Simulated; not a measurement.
The numbers below are computed, except where a source is named.
Fractional charge and spin in the 7p shell of oganesson: the spin-up occupation runs from 2 to 3 and the spin-down occupation from 2 to 3; the fullest corner is Og, [Rn] 5f14 6d10 7s2 7p(up 3, down 3). Level of theory: scalar-relativistic Kohn-Sham, LDA (Slater exchange, Perdew-Wang correlation), spin-polarised, spherical densities, point nucleus (a radial shooting solver on a logarithmic mesh with Libxc functionals). Energy (eV) above the fullest corner. The planes named below are the two flat planes that join the four corners, with an edge along up + down = one added electron.

| down \ up | 2 | 2.25 | 2.5 | 2.75 | 3 |
|---|---|---|---|---|---|
| 2 | 30.049 | 24.498 | 19.462 | 14.934 | 10.904 |
| 2.25 | 24.498 | 19.494 | 14.996 | 10.995 | 7.482 |
| 2.5 | 19.462 | 14.996 | 11.025 | 7.540 | 4.531 |
| 2.75 | 14.934 | 10.995 | 7.540 | 4.559 | 2.041 |
| 3 | 10.904 | 7.482 | 4.531 | 2.041 | 0.000 |

Corners above the fullest one (they belong to Og+ and the next ion): (up 3, down 2) 10.904 eV, (up 2, down 3) 10.904 eV, (up 2, down 2) 30.049 eV. With half an added electron in each spin the energy lies 0.121 eV from the planes, and with half an added electron in spin up alone -1.015 eV. The planes are only a guide here: the flat-plane condition holds for ground states with one frontier orbital, while this shell is degenerate and averaged over m.

Time and hardware: 15 timed runs behind this took 0.86 to 0.99 s of wall time each (median 0.9 s), on one thread (processor not recorded).
